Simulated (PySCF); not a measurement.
**Ag3N, singlet: computed properties**

All numbers come from PBE0 in PySCF with N def2-SVP, Ag def2-SVP with ECP28; scalar-relativistic core potentials, no spin–orbit coupling; density-fitted integrals.

The structure is a saddle point with 1 imaginary mode.

```xyz
4
charge 0 multiplicity 1, angstrom
N     0.0000    0.0000   -0.7666
Ag    0.0000    0.0000    1.3043
Ag    2.0266    0.0000   -0.5987
Ag   -2.0266    0.0000   -0.5987
```

```json
{
  "Point group": "C2v",
  "Bond lengths": "Ag–Ag 2.780 Å (×2), N–Ag 2.034 Å (×2), N–Ag 2.071 Å",
  "Bond angles": "Ag–Ag–Ag 93.6°, Ag–Ag–N 46.8° (×2), Ag–Ag–N 47.9° (×2), Ag–N–Ag 85.3° (×2), Ag–N–Ag 170.5°",
  "Atomisation energy without zero-point energy": "342 kJ/mol",
  "Principal polarisabilities": "94.8, 115.1, 184.6 bohr³",
  "Rotational constants": "0.0632, 0.0192, 0.01472 cm⁻¹",
  "Dipole moment": "0.92 D",
  "Principal quadrupole moments (Buckingham, traceless) about the centre of mass": "-13.51, -4.61, 18.12 D Å",
  "Lowest empty level": "-2.67 eV",
  "Zero-point energy (real modes)": "8.2 kJ/mol",
  "Highest occupied level": "-4.78 eV"
}
```

Harmonic modes (masses in u: N 14.003, Ag 106.905):
```tsv
symmetry	ω (cm⁻¹)	IR (km/mol)	μ (u)
b1	177i	–	14.95
a1	80	2.0	67.37
b2	116	0.0	97.20
a1	166	3.1	88.30
a1	381	26.7	16.30
b2	627	67.4	14.83
```

In C2v the vibrations span b1 + 3a1 + 2b2. Here b1 is antisymmetric to the molecular plane and b2 lies in it.

Charges (e):
```tsv
atom	Mulliken	Löwdin	polar tensor	Mayer order to N1
N1	-0.62	-0.15	-0.60	–
Ag2	0.04	-0.05	0.11	1.05
Ag3,4	0.29	0.10	0.24	0.91
```

Mulliken populations on N1: s 3.82, p 3.79, d 0.01.

Other isomers or separated fragments may lie lower. At this level a singlet minimum of C3v symmetry lies 62 kJ/mol below this structure.

The final relaxation and frequency run took roughly 2.9 core-minutes on a shared host.
